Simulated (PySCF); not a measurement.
**Radiative rates from a computed spectrum**

Species: C₇H₁₀.
InChI=1S/C7H10/c1-3-4-7-5-6(7)2/h5H,2-4H2,1H3

Level of theory: TDDFT wB97X-D/def2-SVPD, vertical, gas phase, core orbitals frozen in the response (PySCF). One conformer (not necessarily the lowest) at the PBE0-D3(BJ)/def2-SVP geometry, without solvent, vibrations or thermal averaging. Torsions of this conformer, `[CH2:1]=[C:2]1[CH:3]=[C:4]1[CH2:5][CH2:6][CH3:7]`: C3–C4–C5–C6 0°, C4–C5–C6–C7 180°.

Relations used (vacuum, state to state): A = 0.6670 f ν̃² s⁻¹ (ν̃ in cm⁻¹); τ = 1/A; f = (2/3) ΔE |μ|² in atomic units; ∫σ dE = 109.76 f Mb·eV.

These lifetimes count emission to the ground state at the vertical energy alone; relaxation of the geometry and all other decay channels are left out.

Energies and rates of the computed singlets with f of 0.002 or more:

| state | E (eV) | A (s⁻¹) |
| --- | --- | --- |
| S1 | 4.75 | 2.79×10⁷ |
| S2 | 5.80 | 1.99×10⁷ |
| S4 | 6.69 | 4.51×10⁷ |
| S5 | 6.95 | 1.73×10⁷ |
| S6 | 6.96 | 1.32×10⁹ |

Q: Which f and |μ| stand behind these rates?

A: f = A / (0.6670 ν̃²), and |μ| follows from f:

```csv
state,f,|μ| (D),τ,"main configurations (H = HOMO, L = LUMO)"
S1,0.028,1.26,36 ns,H→L (98%)
S2,0.014,0.79,50 ns,"H→L+1 (51%), H→L+2 (22%), H→L+3 (20%)"
S4,0.023,0.96,22 ns,"H→L+3 (60%), H→L+6 (13%), H→L+1 (12%)"
S5,0.0083,0.56,58 ns,"H→L+5 (55%), H→L+2 (24%), H→L+1 (12%)"
S6,0.630,4.88,760 ps,H→L+4 (95%)
```

Q: What is the integrated cross-section of all computed states together?

A: Σf = 0.706 over S1 to S10, so 109.76 × Σf ≈ 77.5 Mb·eV.

Q: By what factor does the largest A in the list exceed the smallest?

A: S6 has 76 times the rate of S5.

Q: How much energy does a mole of photons resonant with S6 carry?

A: 6.957 eV × 96.485 = 671 kJ/mol (160 kcal/mol).

The vertical ionisation energy is 7.72 eV (ΔSCF), so S10 and higher lie in the continuum; a finite Gaussian basis only mimics such states.

Time: 79 s wall. Hardware: an x86-64 server with one thread, no GPU, on a shared host.
